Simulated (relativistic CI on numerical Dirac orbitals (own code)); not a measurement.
Radial Dirac CI calculation of Mt II.

Command:

```sh
python run_levels.py task.json out
```

Input:

```
atom Mt  Z=109  charge=1  electrons=108
nucleus A=277  rms_radius_fm=6.0196
hamiltonian dirac-coulomb  breit=on  qed=on  c_scale=10
orbitals kli  potential=per-configuration
slater_scale 1
correlation none
mixing on
grid step=0.0125 r_max=113.26
scf mixing=0.4 start=green max_iterations=150 tolerance=2e-08 node_fill=0.05
configurations
  [Rn] 5f14 6d6 7s2
  [Rn] 5f14 6d7 7s
  [Rn] 5f14 6d8
  [Rn] 5f14 6d7 7p
  [Rn] 5f14 6d7 7d
end
```

Output:

```
SCF 1: [Rn] 5f14 6d6 7s2
 iter      energy (Ha)   residual   last orbital (Ha)
    1    -38411.736818   1.41e+00     -0.72992
    2    -38418.462047   3.96e-01     -0.53641
    3    -38418.887982   1.74e-01     -0.49528
    4    -38418.961507   3.44e-02     -0.49917
    5    -38418.955459   3.65e-03     -0.49435
    6    -38418.956867   2.14e-03     -0.49458
    7    -38418.956650   1.05e-04     -0.49397
    8    -38418.956619   1.95e-04     -0.49396
    9    -38418.956651   2.52e-05     -0.49400
   10    -38418.956648   1.43e-07     -0.49400
   11    -38418.956648   1.92e-07     -0.49400
   12    -38418.956648   3.67e-09     -0.49400
SCF 2: [Rn] 5f14 6d7 7s
 iter      energy (Ha)   residual   last orbital (Ha)
    1    -38411.288056   1.50e+00     -0.72992
    2    -38418.716926   3.95e-01     -0.51955
    3    -38419.150247   1.74e-01     -0.47111
    4    -38419.227655   4.04e-02     -0.47084
    5    -38419.221229   4.50e-03     -0.46417
    6    -38419.222827   2.86e-03     -0.46440
    7    -38419.222665   7.74e-04     -0.46376
    8    -38419.222537   1.81e-04     -0.46355
    9    -38419.222571   4.12e-05     -0.46357
   10    -38419.222567   1.09e-06     -0.46356
   11    -38419.222567   2.51e-07     -0.46356
   12    -38419.222567   6.05e-09     -0.46356
SCF 3: [Rn] 5f14 6d8
 iter      energy (Ha)   residual   last orbital (Ha)
    1    -38410.700207   1.54e+00     -1.53073
    2    -38418.873602   3.94e-01     -0.81808
    3    -38419.335229   1.74e-01     -0.66857
    4    -38419.414234   4.93e-02     -0.68794
    5    -38419.407470   1.10e-02     -0.67222
    6    -38419.409934   3.81e-03     -0.68118
    7    -38419.409834   1.53e-03     -0.67957
    8    -38419.409571   7.67e-04     -0.67833
    9    -38419.409667   1.76e-05     -0.67868
   10    -38419.409669   1.31e-06     -0.67869
   11    -38419.409669   4.15e-08     -0.67869
   12    -38419.409669   1.17e-09     -0.67869
SCF 4: [Rn] 5f14 6d7 7p
 iter      energy (Ha)   residual   last orbital (Ha)
    1    -38411.260388   1.49e+00     -0.49928
    2    -38418.585769   3.95e-01     -0.36549
    3    -38419.020725   1.75e-01     -0.33624
    4    -38419.098073   3.79e-02     -0.33418
    5    -38419.092042   3.91e-03     -0.33010
    6    -38419.093465   2.77e-03     -0.32980
    7    -38419.093300   5.25e-04     -0.32938
    8    -38419.093208   1.23e-04     -0.32929
    9    -38419.093237   3.71e-05     -0.32929
   10    -38419.093234   3.66e-06     -0.32928
   11    -38419.093233   7.97e-08     -0.32928
   12    -38419.093233   7.54e-09     -0.32928
SCF 5: [Rn] 5f14 6d7 7d
 iter      energy (Ha)   residual   last orbital (Ha)
    1    -38411.316579   1.45e+00     -0.23461
    2    -38418.434373   3.96e-01     -0.20008
    3    -38418.884400   1.75e-01     -0.19122
    4    -38418.960720   3.21e-02     -0.18941
    5    -38418.954495   6.33e-03     -0.18843
    6    -38418.956072   2.54e-03     -0.18845
    7    -38418.955918   3.98e-04     -0.18836
    8    -38418.955853   1.07e-04     -0.18835
    9    -38418.955869   4.72e-06     -0.18835
   10    -38418.955871   1.28e-06     -0.18835
   11    -38418.955871   2.08e-07     -0.18835
   12    -38418.955871   6.47e-09     -0.18835
orbital energies (Ha): 5f5/2 -2.9739  5f7/2 -2.9718  6s -2.9218  6p1/2 -2.0599  6p3/2 -2.0534  6d3/2 -0.7477  6d5/2 -0.7468  7s -0.4940
configuration averages (Ha): Dirac-Coulomb, Breit, QED
  6d6 7s2                     -38418.956648    0.573679   17.279266
  6d7 7s                      -38419.222567    0.573671   17.278853
  6d8                         -38419.409669    0.573664   17.278487
  6d7 7p                      -38419.093233    0.573672   17.278719
  6d7 7d                      -38418.955871    0.573667   17.278624
levels: no., configuration, term, J, E (cm-1), weight
   1 6d8                    3F   4                0.0  0.99
   2 6d8                    3F   3              136.0  0.99
   3 6d8                    3F   2              236.6  0.99
   4 6d8                    1D   2             9043.8  0.95
   5 6d8                    3P   2             9621.3  0.93
   6 6d8                    3P   1             9672.9  0.96
   7 6d8                    3P   0             9706.8  0.96
   8 6d8                    1G   4            14203.1  0.98
   9 6d7 7s                 5F   5            29993.0  1.00
  10 6d7 7s                 5F   4            30086.8  1.00
  11 6d7 7s                 5F   3            30161.5  1.00
  12 6d7 7s                 5F   2            30217.3  1.00
  13 6d7 7s                 5F   1            30254.3  1.00
  14 6d8                    1S   0            36416.0  0.99
lowest total energy -38401.592673 Ha
end: converged
```

Against the reference input this run has: speed of light × 10, end of the grid at 113.26 bohr. The reference run ends at -43802.559340 Ha with Breit and QED terms. With a changed speed of light or nuclear radius the levels are not those of the real ion, and the QED model is not rescaled.

With so few configurations and no correlation, terms lie too far apart (by 10 to 50 % or more near neutrality), their order can be wrong, and levels of other configurations are missing. Terms and fine structure of an open d or f shell near neutrality can be off by tens of per cent either way.
